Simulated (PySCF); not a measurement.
The vertical singlet excitations below were computed for one of the candidates. Computed with PySCF, TDDFT CAM-B3LYP/def2-SVPD, vertical, gas phase, core orbitals frozen in the response. Geometries: GFN2-xTB, one conformer each.

| state | E (eV) | f | main configurations (H = HOMO, L = LUMO) |
| --- | --- | --- | --- |
| S1 | 4.40 | 0.0002 | H→L (81%), H-2→L (10%) |
| S2 | 6.07 | 0.0004 | H-2→L+1 (55%), H→L+1 (17%) |
| S3 | 6.45 | 0.038 | H-1→L+1 (60%) |
| S4 | 6.72 | 0.0026 | H→L+1 (37%), H-3→L+1 (25%), H-4→L+1 (10%) |
| S5 | 6.84 | 0.0025 | H-1→L+3 (32%), H-1→L+2 (11%), H-1→L+6 (10%) |
| S6 | 6.99 | 0.0040 | H-3→L+1 (41%), H-4→L+1 (26%) |
| S7 | 7.09 | 0.0011 | H-2→L (78%), H→L (10%) |
| S8 | 7.20 | 0.0001 | H-1→L (86%) |

Orbital energies (eV): HOMO-3 -10.47, HOMO-2 -9.78, HOMO-1 -9.66, HOMO -9.34, LUMO 0.06, LUMO+1 0.50, LUMO+2 1.13.

Question: Which structure fits? All have the formula C5H5ClO.
A. `C#C[C@@H](Cl)CC=O`
B. `ClC1=COC=CC1`
C. `C1(OCC(C=1)=C)Cl`

Answer: A. Its S1, at 4.40 eV, is the lowest among the candidates; the nearest of the others has S1 at 5.04 eV. S1 is HOMO→LUMO (81%), HOMO-2→LUMO (10%). Löwdin shares by element: HOMO oxygen 44%, carbon 23% or more, chlorine 10% (atoms not listed hold the other 22%); LUMO carbon 49% or more, oxygen 34%, hydrogen 6% or more. At the same level the other candidates give, for their lowest levels:
- `C=C1C=C(Cl)OC1`: 5.04 eV (f 0.468); 5.85 eV (f 0.000); 6.06 eV (f 0.000); 6.44 eV (f 0.008); 6.64 eV (f 0.005); T1 2.95 eV; HOMO -7.36, LUMO 0.26 eV
- `ClC1=COC=CC1`: 5.15 eV (f 0.043); 5.77 eV (f 0.001); 6.35 eV (f 0.001); 6.82 eV (f 0.031); 6.86 eV (f 0.007); T1 3.73 eV; HOMO -7.69, LUMO 0.82 eV

Conformer computed: `[CH:1]#[C:2][C@@H:3]([Cl:4])[CH2:5][CH:6]=[O:7]`: C2–C3–C5–C6 74°, C3–C5–C6–O7 8°.
Triplets come from the Tamm–Dancoff approximation.

Run times: 3 timed runs behind this (TDDFT CAM-B3LYP/def2-SVPD; inputs of 12 atoms) took 27 to 70 s of wall time each, on one thread of Intel Xeon Platinum 8488C or Intel Xeon at 2.5 GHz (where recorded). Some hosts were shared with other jobs.
